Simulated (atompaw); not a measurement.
**Plane-wave convergence, PAW (atompaw) potential for Fe**

```
Element                 : iron (Fe)
Generator               : atompaw 4.2.0.5
Type                    : PAW
Functional              : PBEsol
Relativity              : scalar-relativistic
Frozen core             : [Ar]
Valence charge          : 8
Reference configuration : 3d6 4s2 4p0
Partial waves           : 4s (bound): rc 2.05 bohr; 4s channel at 2.25 Ry: rc 2.05 bohr; 4p (bound, empty): rc 2.60 bohr; 4p channel at 1.1 Ry: rc 2.60 bohr; 3d (bound): rc 1.85 bohr; 3d channel at -0.15 Ry: rc 1.85 bohr
Local potential         : ultrasoft scheme with l = 3 at 1 Ry, radius 2.30 bohr
Core correction         : smooth core density matched at 1.65 bohr
Augmentation charge     : gaussian compensation charge, radius 1.95 bohr; PAW radius 2.60 bohr; waves and projectors: custom rrkj gramschmidtortho
```

The pseudo-atom Hamiltonian at the reference potential is diagonalised in spherical Bessel functions j_l(qr) that vanish at 20 bohr, with q² up to the cutoff. All-electron valence levels (Ry): 4s -0.3903, 4p -0.0955, 3d -0.5534.

**Question.** How do the lowest levels (Ry) of each channel move with the cutoff, and are there ghosts?

**Answer.**

```
cutoff (Ry)     s #1     p #1    p #2     d #1    f #1    f #2  Σ f·Δε (mRy)
          8  -0.3895  -0.0955  0.0477   0.0483  0.1115  0.2370        3612.1
         10  -0.3902  -0.0955  0.0477  -0.0197  0.1115  0.2370        3202.6
         15  -0.3902  -0.0955  0.0477  -0.3277  0.1115  0.2370        1354.6
         18  -0.3903  -0.0955  0.0477  -0.4780  0.1115  0.2370         452.3
         21  -0.3903  -0.0955  0.0477  -0.5245  0.1115  0.2370         173.3
         30  -0.3903  -0.0955  0.0477  -0.5523  0.1115  0.2370           6.5
         35  -0.3903  -0.0955  0.0477  -0.5529  0.1115  0.2370           3.1
         40  -0.3903  -0.0955  0.0477  -0.5530  0.1115  0.2370           2.5
         45  -0.3903  -0.0955  0.0477  -0.5532  0.1115  0.2370           1.5
         55  -0.3903  -0.0955  0.0477  -0.5533  0.1115  0.2370           0.4
         60  -0.3904  -0.0955  0.0477  -0.5534  0.1115  0.2370           0.3
        400  -0.3904  -0.0955  0.0477  -0.5534  0.1115  0.2370           0.0
```

Result: no extra level below or beside the all-electron valence levels (s, p, d, f tested); 10 mRy is reached at 30 Ry and 1 mRy at 50 Ry.

The atompaw run behind this needed 5.2 s on one thread (processor not recorded).
